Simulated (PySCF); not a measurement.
# Ionisation energy of U(77+) by level of theory

U(77+) [Ne] 3s2 3p3 (4S) → U(78+) [Ne] 3s2 3p2 (3P), as a difference of total energies. Calculation: PySCF 2.14, in an even-tempered Gaussian basis (16 s from 27 bohr⁻², ratio 2.5; 13 p from 36 bohr⁻², ratio 2.5; 4 d from 130 bohr⁻², ratio 2.7; 4 f from 200 bohr⁻², ratio 2.7); scalar relativity by spin-free X2C-1e. Correlated levels: outer shells: 1s2 frozen; virtual orbitals above 40 to 60 times the deepest correlated orbital energy dropped. The calculations carry no spin-orbit coupling.

```
                method  ionisation energy (eV)
                   UHF                 10542.8
    MP2 (outer shells)                 10543.7
SCS-MP2 (outer shells)                 10543.3
   CCSD (outer shells)                 10543.6
CCSD(T) (outer shells)                 10543.6
```

Spin-orbit coupling is strong in these open shells (close to jj coupling). The scalar numbers leave it out and a first-order estimate fails, so it can dominate the gap to the real levels.

The ground level that NIST lists for one species does not belong to the high-spin term computed here, so part of any gap is the choice of state.

Breit and QED terms and the two-electron picture change are absent.

For comparison: 10200 ± 120 eV (theoretical estimate listed by NIST; NIST Atomic Spectra Database, ionization energies).
